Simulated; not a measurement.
Born–Oppenheimer molecular dynamics of CHOSe (4 atoms, charge 0, multiplicity 2). It starts at the highest image of a converged band, a first-order saddle point between two minima.

These are results of UKS PBE0/def2-SVPD, not measurements.

```yaml
ensemble: NVE (velocity Verlet)
time_step: 0.5 fs
steps_asked: 200
starting_velocities_drawn_for: 100 K
seed: 11012
```

Frames 2.5 fs apart, positions in Å.

Velocities at 55 fs (Å/ps):

```
O -0.47 9.19 -6.47
C -11.44 -4.23 2.61
Se 1.81 -0.55 0.50
H 2.27 -52.10 32.38
```

```xyz
4
Properties=species:S:1:pos:R:3 time_fs=55 energy_less_start_eV=-0.389 T=1602
O -0.921 0.001 -0.076
C 0.296 -0.004 0.046
Se 1.364 -0.896 0.795
H -1.599 0.561 -0.589
4
Properties=species:S:1:pos:R:3 time_fs=57.5 energy_less_start_eV=-0.254 T=1096
O -0.933 0.021 -0.091
C 0.267 -0.002 0.044
Se 1.371 -0.899 0.798
H -1.563 0.453 -0.521
4
Properties=species:S:1:pos:R:3 time_fs=60 energy_less_start_eV=-0.768 T=3055
O -0.959 0.028 -0.096
C 0.245 0.021 0.026
Se 1.380 -0.904 0.803
H -1.641 0.513 -0.604
4
Properties=species:S:1:pos:R:3 time_fs=62.5 energy_less_start_eV=-0.982 T=3899
O -1.007 0.029 -0.099
C 0.235 0.058 -0.002
Se 1.391 -0.911 0.809
H -1.660 0.616 -0.709
4
Properties=species:S:1:pos:R:3 time_fs=65 energy_less_start_eV=-1.402 T=5507
O -1.073 0.032 -0.105
C 0.234 0.100 -0.035
Se 1.403 -0.919 0.815
H -1.512 0.647 -0.722
4
Properties=species:S:1:pos:R:3 time_fs=67.5 energy_less_start_eV=-1.095 T=4330
O -1.139 0.033 -0.111
C 0.231 0.141 -0.067
Se 1.415 -0.926 0.821
H -1.327 0.689 -0.734
4
Properties=species:S:1:pos:R:3 time_fs=70 energy_less_start_eV=-0.547 T=2218
O -1.191 0.032 -0.114
C 0.225 0.170 -0.091
Se 1.425 -0.932 0.827
H -1.212 0.804 -0.814
4
Properties=species:S:1:pos:R:3 time_fs=72.5 energy_less_start_eV=-0.249 T=1063
O -1.226 0.041 -0.123
C 0.213 0.183 -0.104
Se 1.433 -0.936 0.831
H -1.177 0.823 -0.810
4
Properties=species:S:1:pos:R:3 time_fs=75 energy_less_start_eV=-0.298 T=1252
O -1.241 0.061 -0.141
C 0.195 0.179 -0.104
Se 1.440 -0.938 0.833
H -1.242 0.756 -0.736
4
Properties=species:S:1:pos:R:3 time_fs=77.5 energy_less_start_eV=-0.700 T=2788
O -1.236 0.077 -0.153
C 0.172 0.158 -0.091
Se 1.444 -0.939 0.834
H -1.406 0.805 -0.766
4
Properties=species:S:1:pos:R:3 time_fs=80 energy_less_start_eV=-0.660 T=2653
O -1.215 0.093 -0.165
C 0.145 0.123 -0.070
Se 1.447 -0.938 0.834
H -1.599 0.869 -0.810
4
Properties=species:S:1:pos:R:3 time_fs=82.5 energy_less_start_eV=-0.847 T=3366
O -1.187 0.116 -0.181
C 0.115 0.081 -0.043
Se 1.447 -0.935 0.832
H -1.697 0.795 -0.735
```

Of the whole run (100 fs, mean temperature of the second half 2759 K): The conserved energy stayed within 1.5 meV per atom of its start (net change -0.43 meV per atom), so the integration is sound. The kinetic energy rose, since the run started high on the potential surface and went downhill. A run of 0.1 ps of so small a system gives no equilibrium averages.

Time of the run: 7.9 min on 2 threads of Intel(R) Xeon(R) CPU @ 2.60GHz (Ice Lake), on a shared host, peak memory 0.27 GiB.
